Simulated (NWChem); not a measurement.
Molecule: Al2N2H4F4; SMILES of its parts [NH2][Al]([F])[F].[NH2][Al]([F])[F]

```xyz
12

Al     0.0000     1.3850     0.0000
Al     0.0000    -1.3850     0.0000
N      0.0000     0.0000     1.3538
H     -0.8200     0.0000     1.9637
H      0.8200     0.0000     1.9637
F      1.4483     2.2072     0.0000
F     -1.4483     2.2072     0.0000
N      0.0000     0.0000    -1.3538
H     -0.8200     0.0000    -1.9637
H      0.8200     0.0000    -1.9637
F      1.4483    -2.2072     0.0000
F     -1.4483    -2.2072     0.0000
```
Atoms are numbered in this order, from 1.

Level: PBE0/def2-SVP (NWChem), optimised geometry, unscaled harmonic frequencies. 

Task: List the harmonic frequencies with IR intensities, and the thermochemistry.

Result: 
```tsv
frequency (cm⁻¹)	IR intensity (km/mol)
51	10.6
103	0.0
128	0.0
161	0.0
192	0.0
223	1.0
224	79.0
225	84.6
253	0.0
380	0.0
503	0.0
533	17.7
549	0.0
614	0.0
654	250.7
665	40.1
765	0.0
766	66.2
790	0.0
817	0.0
852	0.0
884	680.2
964	0.0
966	319.9
1540	121.5
1551	0.0
3532	107.0
3533	0.0
3609	129.9
3609	0.0
```

zero-point energy: 42.3 kcal/mol
thermal correction to the enthalpy at 298.15 K (with zero-point energy): 49.4 kcal/mol
heat capacity Cv: 35.4 cal/(mol K)
entropy at 298.15 K and 1 atm (symmetry number 4): 96.8 cal/(mol K)
dipole moment: 0.00 D

Rigid rotor and harmonic oscillator; modes under 100 cm⁻¹ make the entropy uncertain.
